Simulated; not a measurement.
Values are calculated unless marked as measured or tabulated.
All-electron atom: Ge in [Ar] 3d10 4s2 4p2 (the NIST ground configuration).

Level of theory: scalar-relativistic Kohn-Sham, PBEsol, spin-unpolarised, spherical densities, finite nucleus; Fermi nuclear charge, rms radius 4.0742 fm (a radial shooting solver on a logarithmic mesh with Libxc functionals).

Energy parts (eV):
| part | energy |
|---|---|
| total | -57069.931 |
| kinetic | 58097.070 |
| electron-nucleus | -137590.481 |
| Hartree | 24544.113 |
| exchange-correlation | -2120.633 |

Orbitals (lengths in bohr, moments of r in powers of bohr):
| orbital | occ. | eigenvalue (eV) | <r^4> |
|---|---|---|---|
| 1s | 2 | -10951.87 | 0.00002280 |
| 2s | 2 | -1370.622 | 0.004705 |
| 2p | 6 | -1198.079 | 0.003448 |
| 3s | 2 | -168.1140 | 0.3276 |
| 3p | 6 | -115.4259 | 0.4246 |
| 3d | 10 | -29.3125 | 1.217 |
| 4s | 2 | -11.7436 | 45.42 |
| 4p | 2 | -3.8971 | 190.6 |

The highest occupied level is 4p at -3.897 eV. For comparison, the ionisation energy in NIST's Atomic Spectra Database is 7.899 eV (measured). In exact Kohn-Sham theory the highest level is minus the ionisation energy, but local and semilocal functionals leave it too shallow, through self-interaction and a potential that decays too fast; potentials with the right tail come closer. The density falls to 0.001 e/bohr^3 at r = 4.46 bohr. The electron density at the nucleus is 3.203e+04 e/bohr^3 (large components only).

Beside tabulated values, note that spin-unpolarised runs miss the spin-polarisation part of the exchange energy of open shells.

Time and hardware: the calculation behind this took 0.07 s of wall time on one thread (processor not recorded).
